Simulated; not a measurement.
Input:

Input:
```yaml
crystal:
  periodic: [false, false, false]
  atoms:
    - {symbol: Nb, position_ang: [-0.09995977, 0.06261647, 0.10353351]}
    - {symbol: O, position_ang: [-1.17546047, -1.25676032, -0.34728784]}
    - {symbol: O, position_ang: [-0.21364113, 1.40606345, -1.02912861]}
    - {symbol: F, position_ang: [1.69012927, -0.41796668, 0.75182862]}
basis:
  gaussian:
    orbitals: def2-SVP
hamiltonian:
  xc: {name: PBE0}
total_charge: -1
magnetization: {spin_polarized: true, initial_magnetization: 1}
```

**Question.** What final total energy does it print?

**Answer.** -307.01424 Eh (PBE0/def2-SVP). The basis has 73 functions.

The spin state was set by rule; other spins were not relaxed.
